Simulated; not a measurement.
Results of a calculation; reference values are marked as such.
Initial-state core-level shifts of the protactinium ion Pa+ when its valence configuration changes from [Rn] 5f2 7s2. Code: a radial shooting solver on a logarithmic mesh with Libxc functionals. Model: Dirac Kohn-Sham, PBE, spin-unpolarised, spherical densities, finite nucleus; open shells fill j = l - 1/2 first; Fermi nuclear charge, rms radius 5.6995 fm. Shifts are changes of the shell-averaged eigenvalues in eV (positive: less bound); the change of the density at the nucleus, which sets a Mossbauer isomer shift, is in e/bohr^3, on a base of 5.723e+06.

valence,2p,3s,4s,6s,density at nucleus
5f3 7s1,+5.152,+5.426,+5.388,+3.911,-275.5
5f2 7s1 7p1,-0.933,-0.932,-0.934,-0.932,-153.3
5f1 6d1 7s2,-4.576,-4.965,-4.902,-2.846,+120.8
7s1 7p3,-16.752,-17.579,-17.371,-12.274,+189.0
5f1.5 6d0.5 7s1 7p1,-3.154,-3.340,-3.314,-2.331,-101.3
5f2 6d1 7s1,+1.482,+1.458,+1.449,+1.461,-193.4
5f1 6d1 7s1 7p1,-5.504,-5.896,-5.835,-3.759,-45.8
5f2 7s1.5 7p0.5,-0.470,-0.470,-0.471,-0.470,-75.8
5f1.5 7s2 7p0.5,-3.527,-3.701,-3.667,-2.660,+89.0

Run times: 10 timed runs behind this took 0.24 to 0.29 s of wall time each (median 0.28 s), on one thread (processor not recorded).
